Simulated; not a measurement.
A set of 12 reactions (hydrogenolysis), with CCSD(T)/CBS values in kJ/mol:

```json
{"reaction": "`C[SiH2]C(Cl)Cl` + H₂ → `[SiH3]C(Cl)Cl` + CH₄", "ΔE": "-18.4"}
{"reaction": "`N[SiH2][AlH][TeH]` + H₂ → `N[SiH2][AlH2]` + H₂Te", "ΔE": "112.8"}
{"reaction": "`C#[C][Ge]([Cl])([Cl])[Cl]` + H₂ → `[Cl][GeH]([Cl])[Cl]` + `C#C`", "ΔE": "-7.5"}
{"reaction": "`Cl[Si]([SeH])([SeH])[SeH]` + H₂ → `[SeH][SiH]([SeH])[SeH]` + HCl", "ΔE": "75.9"}
{"reaction": "`C=[CH][SnH2][Br]` + H₂ → `[Br][SnH3]` + `C=C`", "ΔE": "-24.2"}
{"reaction": "`[F][SnH]([Br])[Br]` + H₂ → `[F][SnH2][Br]` + HBr", "ΔE": "85.5"}
{"reaction": "`C[NH][In]([CH3])[F]` + H₂ → `C[NH][InH][F]` + CH₄", "ΔE": "-37.9"}
{"reaction": "`[NH2][Ge][OH]` + H₂ → `[NH2][GeH]` + H₂O", "ΔE": "62.9"}
{"reaction": "`[CH3][Ga]([F])[SeH]` + H₂ → `[CH3][GaH][F]` + H₂Se", "ΔE": "94.3"}
{"reaction": "`N#COBO` + H₂ → `BOC#N` + H₂O", "ΔE": "122.3"}
{"reaction": "`CC#CS[SiH3]` + H₂ → `C#CS[SiH3]` + CH₄", "ΔE": "-46.3"}
{"reaction": "`CBOC(C)=O` + H₂ → `CBOC=O` + CH₄", "ΔE": "-36.1"}
```

Isolated molecules relaxed with PBE0-D4/def2-TZVP; ΔE leaves out vibrations. CCSD(T)/CBS is the MP2 limit (def2-TZVPP, def2-QZVPP) plus CCSD(T) − MP2 in def2-TZVPP, frozen cores. This one scheme is used for every species. DFT in def2-TZVPP. B3LYP here is the variant with VWN-RPA as its local correlation; programs differ in this. def2 core potentials past Kr. For Br, Ga, Ge, In, Se, Sn, Te outer-core shells are correlated without core-valence functions, which leaves a few kJ/mol of doubt a bond. Scalar relativity is left out up to krypton. Each species was taken in one conformer, which may not be the lowest.

Task: Give the mean, mean absolute and largest difference (level minus CCSD(T)/CBS, kJ/mol) for: PBE0-D4, B3LYP-D4, ωB97M-V, B2PLYP, HF/def2-TZVPP, MP2/def2-TZVPP, CCSD/def2-TZVPP, CCSD(T)/def2-TZVPP, HF/def2-QZVPP, MP2/def2-QZVPP, SCS-MP2/def2-QZVPP, HF/CBS(def2), MP2/CBS(def2), CCSD/CBS(def2). (An estimate is asked.)

Result: the program gave:
```tsv
level	mean	mean absolute	largest
PBE0-D4	-1.7	3.9	-9.5
B3LYP-D4	-2.0	4.5	-8.9
ωB97M-V	-2.8	5.0	-10.6
B2PLYP	-4.8	6.4	-12.3
HF/def2-TZVPP	-20.3	20.3	-36.9
MP2/def2-TZVPP	5.6	5.8	15.7
CCSD/def2-TZVPP	-7.5	7.5	-16.4
CCSD(T)/def2-TZVPP	-3.0	4.4	-12.5
HF/def2-QZVPP	-20.6	20.6	-36.9
MP2/def2-QZVPP	7.2	7.2	11.8
SCS-MP2/def2-QZVPP	0.6	2.0	5.9
HF/CBS(def2)	-20.7	20.7	-36.9
MP2/CBS(def2)	8.5	8.5	14.0
CCSD/CBS(def2)	-4.6	4.6	-6.5
```

The largest T1 diagnostic in the set is 0.016, for `C[NH][InH][F]` (customary mark 0.02).

CCSD(T)/CBS is a level of theory with its own doubt, and the functionals carry their triple-zeta basis error, so these figures describe this set and don't rank the functionals.

Wall-clock times of runs on species here (2 to 13 atoms): PBE0-D4/def2-TZVPP single point (33 runs), 0.05 to 13 s each on 2 to 4 threads; B97M-V/def2-TZVPP single point (28 runs), 0.15 to 17 s each on 2 to 4 threads; CCSD(T)/def2-QZVPP single point (11 runs), 0.15 to 65 s each on 2 threads, plus one NVIDIA H100 GPU for 2 of the runs; CCSD(T)/def2-TZVPP single point (33 runs), 0.1 s to 3.2 min each on 2 to 4 threads, plus one NVIDIA H100 GPU for 6 of the runs; MP2/def2-QZVPP single point (22 runs), 5.5 to 27 s each on 2 to 4 threads, plus one NVIDIA H100 GPU for 5 of the runs; PBE0-D4/def2-TZVP vibrational analysis (28 runs), 0.15 s to 2.7 min each on 2 to 4 threads, plus one NVIDIA H100 GPU for 3 of the runs. They ran on various AMD EPYC, Arm Neoverse and Intel Xeon processors (where recorded). Some hosts and some GPUs were shared with other jobs. The program was a development build.
